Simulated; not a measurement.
Cost and result up the ladder for Ta(NEt)F3 (C2H5F3NTa) (12 atoms). The state is a singlet with charge 0. Geometry: PBE-D4/def2-SVP.

```xyz
12

Ta    1.7657   -0.4143   -1.2717
N     0.6391    0.1018   -0.0040
C    -0.3220    0.4895    0.9816
C    -1.7453    0.0560    0.6170
H    -0.0347    0.0538    1.9667
H    -0.2862    1.5958    1.1149
H    -2.4635    0.3719    1.4007
H    -2.0598    0.5087   -0.3450
H    -1.8064   -1.0462    0.5140
F     3.4925    0.1527   -0.7191
F     1.1990    0.4357   -2.8733
F     1.6217   -2.3054   -1.3818
```

The program on 4 threads of Arm Neoverse V1 on a shared host. Times are rough, and most runs start from the orbitals of an earlier one. PBE0-D4/def2-TZVPD serves as the yardstick here, not as an exact answer. Differences are given only for rows in sets of like size (and for xTB, whose basis is part of the method), since another set adds its own error. Binding counts from free atoms at the same level (Ta quartet, N quartet, C triplet, H doublet, F doublet; other spins of the atoms weren't run), without zero-point energy or a counterpoise term.

In the def2 sets Ta takes a core potential; there is no spin–orbit coupling. Correlated methods freeze 6 core orbitals; core or outer-core shells of Ta are correlated, in sets that lack core-valence functions. The rows differ in basis, and correlated rows in double-zeta sets carry the largest basis error.

Correlated methods converge slowly with the basis, most of all in double-zeta sets.

```json
{"level": "PBE-D4/def2-SVP", "functions": "141", "wall time": "1.9 s"}
{"level": "PBE0-D4/def2-SVP", "functions": "141", "wall time": "2.5 s"}
{"level": "HF/def2-TZVP", "functions": "256", "wall time": "2.8 s"}
{"level": "PBE-D4/def2-TZVP", "functions": "256", "wall time": "2.9 s"}
{"level": "MP2/def2-TZVP", "functions": "256", "wall time": "4.8 s"}
{"level": "PBE-D4/def2-TZVPD", "functions": "319", "wall time": "4.9 s"}
{"level": "r2SCAN-D4/def2-TZVP", "functions": "256", "wall time": "6.5 s"}
{"level": "PBE0-D4/def2-TZVP (with forces)", "functions": "256", "wall time": "7 s"}
{"level": "PBE0-D4/def2-TZVPD", "functions": "319", "wall time": "7.5 s"}
{"level": "r2SCAN-D4/def2-TZVPD", "functions": "319", "wall time": "9.5 s"}
{"level": "CCSD(T)/def2-SVP", "functions": "141", "wall time": "60 s"}
```

Task: Estimate what each level gives for the binding energy per atom (eV).

Result: 
```
                          level  binding energy per atom (eV)  difference from PBE0-D4/def2-TZVPD (eV)                         remarks
                PBE-D4/def2-SVP                          4.77                                        –                               –
               PBE0-D4/def2-SVP                          4.58                                        –                               –
                   HF/def2-TZVP                          3.20                                    -1.34                               –
               PBE-D4/def2-TZVP                          4.71                                     0.17                               –
                  MP2/def2-TZVP                          4.59                                     0.04  test for broken spin undecided
              PBE-D4/def2-TZVPD                          4.71                                     0.17                               –
            r2SCAN-D4/def2-TZVP                          4.58                                     0.03                               –
PBE0-D4/def2-TZVP (with forces)                          4.54                                     0.00                               –
             PBE0-D4/def2-TZVPD                          4.55                                     0.00                               –
           r2SCAN-D4/def2-TZVPD                          4.58                                     0.04                               –
               CCSD(T)/def2-SVP                          4.36                                        –                               –
```
